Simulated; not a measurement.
**What each rung costs, and what it gives**

Saddle point of C2H9NSi, singlet (C₂H₉NSi (CN(C)[SiH3]) → C₂H₅N (C=NC) + SiH₄; bonds formed: Si1–H5; bonds broken: Si1–N2, C4–H5), PBE0-D4/def2-TZVP structure:

```xyz
13
angstrom
Si 0.6553 0.7223 1.1471
N 0.0415 -0.2328 -0.2849
C -0.7854 -1.4127 -0.2346
C 0.1041 0.5423 -1.3384
H 0.3245 1.9683 -0.0397
H -0.5766 1.2616 1.7884
H 2.0016 1.3466 1.3747
H 0.8890 -0.5435 1.9736
H -1.0671 -1.6120 0.7995
H -0.2585 -2.2909 -0.6184
H -1.6867 -1.2621 -0.8377
H 0.9864 1.1064 -1.5891
H -0.6282 0.4067 -2.1405
```

Barriers are electronic and count from the start structure reached by relaxing down the imaginary mode.

Basis: as named in each row; cores frozen in the correlated methods. B3LYP uses VWN-RPA correlation. Extrapolation: Hartree–Fock as exp(−7.88 √X), correlation as X^−2.97.

Times are rough, for one single point on 4 threads of a shared host (Arm Neoverse V1).

The estimate by CCSD(T) at an estimated basis limit (MP2 extrapolated from triple and quadruple zeta, plus CCSD(T) − MP2 in triple zeta) is 83.41 kcal/mol.

| method | basis | time (s) | barrier (kcal/mol) | method less estimate |
| --- | --- | --- | --- | --- |
| HF | STO-3G | under 1 | 161.46 | 78.05 |
| PBE-D4 | STO-3G | under 1 | 108.96 | 25.55 |
| SPW92 | def2-SVP | under 1 | 72.26 | -11.15 |
| B3LYP-D4 | 6-31G | under 1 | 82.57 | -0.84 |
| PBE-D4 | def2-SVP | under 1 | 73.24 | -10.17 |
| PBE0-D4 | def2-SVP | under 1 | 81.09 | -2.33 |
| SPW92 | def2-TZVPP | 1 | 71.69 | -11.72 |
| PBE-D4 | def2-TZVPP | 2 | 72.54 | -10.87 |
| BLYP-D4 | def2-TZVPP | 2 | 73.43 | -9.98 |
| B3LYP-D4 | def2-TZVPP | 2 | 79.50 | -3.91 |
| BHLYP-D4 | def2-TZVPP | 2 | 87.14 | 3.73 |
| PBE0-D4 | def2-TZVPP | 3 | 79.97 | -3.44 |
| CAM-B3LYP-D4 | def2-TZVPP | 3 | 83.92 | 0.51 |
| r2SCAN-D4 | def2-TZVPP | 4 | 77.46 | -5.95 |
| wB97M-V | def2-SVP | 4 | 84.23 | 0.82 |
| CCSD(T) | def2-SVP | 4 | 85.63 | 2.22 |
| r2SCAN0-D4 | def2-TZVPP | 4 | 82.77 | -0.64 |
| B2PLYP | def2-TZVPP | 6 | 82.50 | -0.91 |
| RPA on PBE | def2-TZVPP | 6 | 80.78 | -2.63 |
| PBE-QIDH | def2-TZVPP | 6 | 85.67 | 2.25 |
| wB97X-V | def2-TZVPP | 8 | 84.79 | 1.37 |
| wB97M-V | def2-TZVPP | 8 | 82.77 | -0.64 |
| B97M-V | def2-TZVPP | 10 | 76.84 | -6.57 |
| MP2 | def2-QZVPP | 26 | 87.00 | 3.59 |
| CCSD(T) | def2-TZVPP | 140 | 83.37 | -0.05 |

All methods are single points on the PBE0-D4 structures.

The T1 diagnostic stays at or below 0.021.
